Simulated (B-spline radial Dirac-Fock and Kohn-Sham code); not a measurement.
# The L2-M45M45 Auger spectrum of Np⁵⁺

System: the Np⁵⁺ ion, 1s2 2s2 2p6 3s2 3p6 3d10 4s2 4p6 4d10 4f14 5s2 5p6 5d10 5f2 6s2 6p6.

These are calculated numbers from a radial B-spline solver; the model is relaxed Dirac-Fock hole states (ΔSCF) with Breit and QED corrections and a finite nucleus. The two-hole levels come from diagonalising the Coulomb interaction among the jj configurations; intensities are independent-particle Coulomb rates. Kinetic energies are from the vacuum level. No correlation. Open outer shells are spectators and are not coupled to the holes.

| kinetic energy (eV) | J | leading jj holes (weight) | leading LS term (weight) | intensity (%) |
| --- | --- | --- | --- | --- |
| 13692.2 | 0 | M4M4 (1.00) | ³P0 (0.55) | 1.9 |
| 13723.1 | 2 | M4M4 (1.00) | ³F2 (0.64) | 17.6 |
| 13897.0 | 4 | M4M5 (1.00) | ¹G4 (0.84) | 67.6 |
| 13898.1 | 1 | M4M5 (1.00) | ³P1 (1.00) | 1.0 |
| 13903.9 | 2 | M4M5 (1.00) | ³P2 (0.51) | 1.3 |
| 13916.5 | 3 | M4M5 (1.00) | ³F3 (1.00) | 8.3 |
| 14062.0 | 0 | M5M5 (1.00) | ¹S0 (0.55) | 0.2 |
| 14088.2 | 2 | M5M5 (1.00) | ¹D2 (0.49) | 1.6 |
| 14099.3 | 4 | M5M5 (1.00) | ³F4 (0.84) | 0.6 |

The strongest line, by its leading LS label ¹G4, lies at 13897.0 eV. The mean weight of the leading component is 1.00 in jj and 0.71 in LS coupling, so jj labels describe these levels better.
